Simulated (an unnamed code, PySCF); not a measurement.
Species: InCl, net charge 0, triplet state. 
Geometry from a B3LYP-D3(BJ)/def2-TZVP (unnamed code) optimisation:
```
In
Cl 1 2.4026
```
Charge 0, spin multiplicity 3.

Property: vertical singlet-triplet gap (E(singlet) - E(triplet); the singlet is one closed-shell determinant, which may describe it poorly; each state is the SCF solution reached for its spin), in kJ/mol. Cores are frozen in MP2, double hybrids, RPA and coupled cluster. Open shells: UHF or UKS. Spin-orbit coupling is left out. Frozen are the shells of the preceding noble gas and the d and f shells that filled before the atom's block. Elements after Kr use the def2 effective core potentials (scalar-relativistic). Basis-set limits of correlation are two-point, X^-3; Hartree-Fock from the larger set.

```json
[
 {"level": "HF/def2-SVPD", "program": "unnamed code", "vertical singlet-triplet gap (kJ/mol)": "-252.1"},
 {"level": "HF/def2-QZVPPD", "program": "unnamed code", "vertical singlet-triplet gap (kJ/mol)": "-247.8"},
 {"level": "PBE/def2-TZVPD", "program": "unnamed code", "vertical singlet-triplet gap (kJ/mol)": "-341.3"},
 {"level": "r2SCAN/def2-TZVPD", "program": "unnamed code", "vertical singlet-triplet gap (kJ/mol)": "-326.4"},
 {"level": "PBE0/def2-TZVPD", "program": "unnamed code", "vertical singlet-triplet gap (kJ/mol)": "-329.8"},
 {"level": "M06-2X/def2-TZVPD", "program": "PySCF", "vertical singlet-triplet gap (kJ/mol)": "-319.0"},
 {"level": "wB97M-V/def2-TZVPD", "program": "unnamed code", "vertical singlet-triplet gap (kJ/mol)": "-340.9"},
 {"level": "MP2/def2-SVPD", "program": "unnamed code", "vertical singlet-triplet gap (kJ/mol)": "-297.9"},
 {"level": "MP2/def2-TZVPPD", "program": "unnamed code", "vertical singlet-triplet gap (kJ/mol)": "-300.0"},
 {"level": "RI-MP2/def2-QZVPPD", "program": "unnamed code", "vertical singlet-triplet gap (kJ/mol)": "-302.5"},
 {"level": "SCS-MP2/def2-SVPD", "program": "unnamed code", "vertical singlet-triplet gap (kJ/mol)": "-307.8"},
 {"level": "CCSD/def2-SVPD", "program": "unnamed code", "vertical singlet-triplet gap (kJ/mol)": "-309.8"},
 {"level": "CCSD/def2-TZVPPD", "program": "unnamed code", "vertical singlet-triplet gap (kJ/mol)": "-308.8"},
 {"level": "CCSD/def2-QZVPPD", "program": "unnamed code", "vertical singlet-triplet gap (kJ/mol)": "-310.2"},
 {"level": "CCSD(T)/CBS(def2-TZVPPD,def2-QZVPPD)", "program": "unnamed code", "vertical singlet-triplet gap (kJ/mol)": "-312.7"}
]
```
